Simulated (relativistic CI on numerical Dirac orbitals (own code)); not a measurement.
## Slater and spin-orbit integrals, Bh LXXI

Calculated at this level of theory: Dirac-Coulomb-Breit CI, separate exchange-only KLI orbitals for each configuration, model QED, unscaled Slater integrals (own radial code, finite nucleus).

Slater integrals F^k, G^k are unscaled and averaged over j, outside the closed core [Ar] 3d10; ζ comes from projecting the Hamiltonian with its Breit term on Σ l·s of the shell.

- 4s²4p⁶4d: ζ(4d) = 420550 cm⁻¹; <r>(4d) = 0.2456, <r^2>(4d) = 0.0692 (bohr units).
- 4s²4p⁶4f: ζ(4f) = 94352 cm⁻¹; <r>(4f) = 0.2233, <r^2>(4f) = 0.05604 (bohr units).
- 4s²4p⁵4d²: ζ(4p) = 3.7861e+06, F^2(4d,4d) = 402710, F^4(4d,4d) = 274420, F^2(4p,4d) = 400880, G^1(4p,4d) = 488530, G^3(4p,4d) = 313560, ζ(4d) = 419770 cm⁻¹; <r>(4p) = 0.2445, <r^2>(4p) = 0.06824, <r>(4d) = 0.2456, <r^2>(4d) = 0.06921 (bohr units).

Give the Racah parameters of the d shell in 4s²4p⁵4d².

B = F²/49 − 5F⁴/441 = 5107 cm⁻¹ and C = 35F⁴/441 = 21779 cm⁻¹.

Averages of the first 10 configurations, taken without configuration mixing, which lowers the lowest level and can move excited configurations by several eV; other configurations of the list can lie among them:

```csv
Configuration,Parity,States,Average energy above the lowest level (eV)
4s²4p⁶4d,even,10,80.6
4s²4p⁶4f,odd,14,493.0
4s²4p⁵4d²,odd,270,685.8
4s²4p⁵4d4f,even,840,1094.2
4s4p⁶4d²,even,90,1379.1
4s4p⁶4d4f,odd,280,1787.6
4s²4p⁶5s,even,2,1457.8
4s²4p⁶5p,odd,6,1771.0
4p⁶4d³,even,120,2685.8
4p⁵4d⁴,odd,1260,3286.2
```

Cost: the run behind this took 2.4 s (wall time) on one thread of Arm Neoverse N1. The host was shared with other jobs.
